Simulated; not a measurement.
Reactions of C$_{3}$H$_{7}$FMg, SMILES `C[CH](C)[Mg][F]`.

Program: an electronic-structure code. Geometries: PBE0-D4/def2-TZVP. ΔE: electronic, gas phase. CCSD(T)/CBS adds triple-zeta CCSD(T) − MP2 to the extrapolated MP2 energy (def2 sets, frozen cores). This one scheme is used for every species, atoms too. DFT in def2-TZVPP. No spin–orbit coupling; open shells (•) take unrestricted orbitals. Spin–orbit coupling would lower the free atoms: a little for C, F. For Br, Ga, Mg outer-core shells are correlated without core-valence functions, so the limit isn't a true one: a few kJ/mol of doubt a bond, and 10 to 20 or more in all where bonds break to atoms. Scalar relativity is left out up to krypton. Each species was taken in one conformer, which may not be the lowest.

```tsv
reaction	PBE-D4 (kJ/mol)	B97M-V (kJ/mol)	CCSD(T)/def2-SVP (kJ/mol)	ωB97X-V (kJ/mol)	CCSD(T)/CBS(def2) (kJ/mol)
`C[CH](C)[Mg][F]` + H–F → `[F][Mg][F]` + propane	-205	-223	-236	-222	-213
`C[CH](C)[Mg][F]` → `[F][MgH]` + propene	99	71	94	95	94
`C[CH](C)[Mg][F]` + `C=N` → `C=NC` + `C[CH2][Mg][F]`	-2	-1	5	0	4
`C[CH](C)[Mg][F]` + dimethylamine → `C[N](C)[Mg][F]` + propane	-75	-83	-96	-83	-84
`C[CH](C)[Mg][F]` + H₂O → `[OH][Mg][F]` + propane	-143	-159	-173	-162	-156
`C[CH](C)[Mg][F]` + CH₃OH → `C[O][Mg][F]` + propane	-142	-158	-176	-159	-157
`C[CH](C)[Mg][F]` + `CCS` → `CCSC(C)C` + `[F][MgH]`	-2	-23	-2	-11	-4
`C[CH](C)[Mg][F]` → 3 C• + F• + 7 H• + Mg (atom)	4502	4426	4250	4431	4446
`C[CH](C)[Mg][F]` + HBr → `[F][Mg][Br]` + propane	-232	-249	-250	-252	-246
`C[CH](C)[Mg][F]` + `[OH][GaH][SH]` → `C[O][GaH][SH]` + `C[CH2][Mg][F]`	44	43	43	43	49
```

Largest T1 diagnostic: 0.014, for `C[O][GaH][SH]`.

Wall times of runs on species here (2 to 18 atoms): CCSD(T)/def2-SVP single point (21 runs), 0.15 to 9.5 s each on 2 to 4 threads, plus one NVIDIA H100 GPU for one of the runs; PBE0-D4/def2-TZVP vibrational analysis (20 runs), 0.8 s to 2.8 min each on 2 to 4 threads. They ran on various AMD EPYC, Arm Neoverse and Intel Xeon processors (where recorded). Some hosts and some GPUs were shared, so the times are rough. The program was a development build.
